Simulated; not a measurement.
Geometry optimisation, RHF/def2-SVP.

Input file:

```yaml
crystal:
  periodic: [false, false, false]
  atoms:
    - { symbol: O, position_ang: [-1.7683, 2.5138, 0.9345] }
    - { symbol: Ge, position_ang: [-1.3615, 1.1687, -0.1098] }
    - { symbol: "N", position_ang: [0.2289, 0.4543, 0.4861] }
    - { symbol: C, position_ang: [0.6442, -0.7604, -0.2473] }
    - { symbol: O, position_ang: [0.8917, -0.4679, -1.5923] }
    - { symbol: Al, position_ang: [2.1699, -1.652, 0.5579] }
    - { symbol: H, position_ang: [-2.6487, 2.8775, 0.5487] }
    - { symbol: H, position_ang: [-2.4269, 0.1064, -0.045] }
    - { symbol: H, position_ang: [-1.1929, 1.6702, -1.5313] }
    - { symbol: H, position_ang: [0.0953, 0.1952, 1.5229] }
    - { symbol: H, position_ang: [-0.2818, -1.5016, -0.1567] }
    - { symbol: H, position_ang: [0.0972, -0.6288, -2.101] }
    - { symbol: H, position_ang: [2.69028, -3.00817, -0.06747] }
    - { symbol: H, position_ang: [2.85014, -1.00969, 1.81381] }
basis:
  gaussian: { orbitals: def2-SVP }
hamiltonian:
  xc: hf
relax:
  f_tol: 0.015
  max_steps: 40
output:
  orbitals: {}
```

Command:

```bash
$ dft run input.yaml --threads 2 --pin off --max-ram 3072MiB --backend cpu --events-out ev --progress --plain --runs-dir out
```

Question: Where does it end, and by what steps?

Answer: The run ended unconverged. After 39 steps the energy has fallen by 2.363 eV; H12 moved furthest, 3.29 Å. Parted: C4–O5 (1.40 → 2.96 Å). Joined: O5–Al6 (2.77 → 1.73 Å).

```
step  energy less start (eV)  largest force component (eV/Å)  accepted
   0                  0.0000                           3.633       yes
   2                 -0.7024                           0.468       yes
   4                 -0.8602                           0.630       yes
   6                 -1.0146                           0.915       yes
   8                 -1.2518                           1.639       yes
  10                 -1.3303                           0.218       yes
  12                 -1.3754                           0.340       yes
  14                 -1.7548                           2.368       yes
  16                 -2.0670                           0.598       yes
  18                 -2.1819                           0.410       yes
  20                 -2.2555                           0.565       yes
  22                 -2.3139                           0.174       yes
  24                 -2.3310                           0.312       yes
  26                 -2.3409                           0.068       yes
  28                 -2.3466                           0.131       yes
  30                 -2.3512                           0.041       yes
  32                 -2.3537                           0.111       yes
  34                 -2.3569                           0.245       yes
  36                 -2.3613                           0.059       yes
  38                 -2.3576                           0.591        no
  39                 -2.3600                           0.172        no
```

```xyz
14
Properties=species:S:1:pos:R:3
O -2.446 1.762 1.666
Ge -1.980 1.326 0.041
N -0.289 0.485 0.130
C 0.006 -0.744 -0.143
O 2.333 -1.677 -1.720
Al 2.023 -1.382 -0.042
H -2.201 2.611 2.002
H -2.924 0.255 -0.468
H -1.809 2.565 -0.830
H 0.510 1.037 0.416
H -0.860 -1.338 -0.449
H 2.932 -2.304 -2.083
H 2.082 -2.647 0.944
H 2.611 0.009 0.550
```

The run took 2.2 min on 2 threads of Intel(R) Xeon(R) Platinum 8488C (Sapphire Rapids), on a shared host, peak memory 0.46 GiB.
